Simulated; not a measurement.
Basis sets compared for Au(CO)(SeMe) (C₂H₃AuOSe). The state is a singlet with charge 0. Geometry PBE-D4/def2-SVP. The program on 2 threads of Arm Neoverse V1 on a shared host; times are rough, and most runs start from earlier orbitals.

Cartesian coordinates in Å:
```
Au -1.331 -0.791 -0.048
C -2.537 -1.569 1.251
O -3.235 -2.024 2.045
Se 0.140 0.154 -1.697
C 1.538 0.942 -0.532
H 1.110 1.713 0.133
H 2.270 1.414 -1.214
H 2.045 0.160 0.062
```

In the def2 sets Au takes a core potential; there is no spin–orbit coupling.

Binding counts from free atoms (Au doublet, C triplet, O triplet, Se triplet, H doublet) in the same basis, without a counterpoise term.

```tsv
level	functions	energy (Eh)	HOMO (eV)	LUMO (eV)	binding per atom (eV)	wall time
PBE-D4/def2-SVP	121	-2689.6844	-5.04	-3.10	4.09	2.1 s
PBE-D4/def2-TZVP (with forces)	199	-2690.1680	-5.18	-3.18	4.07	4.7 s
r2SCAN-D4/def2-TZVP (with forces)	199	-2690.6226	-5.35	-3.05	3.96	9 s
PBE0-D4/def2-SVP	121	-2689.7078	-5.93	-2.33	3.92	3.3 s
PBE0-D4/def2-TZVP	199	-2690.1908	-6.05	-2.36	3.91	6.5 s
```

Estimate the rows for PBE-D4/def2-TZVPD, r2SCAN-D4/def2-TZVPD, PBE0-D4/def2-TZVPD.


```csv
level,functions,energy (Eh),HOMO (eV),LUMO (eV),binding per atom (eV),wall time
PBE-D4/def2-TZVPD,241,-2690.1702,-5.22,-3.23,4.07,6.5 s
r2SCAN-D4/def2-TZVPD,241,-2690.6248,-5.39,-3.09,3.96,11 s
PBE0-D4/def2-TZVPD,241,-2690.1928,-6.09,-2.40,3.92,9.5 s
```
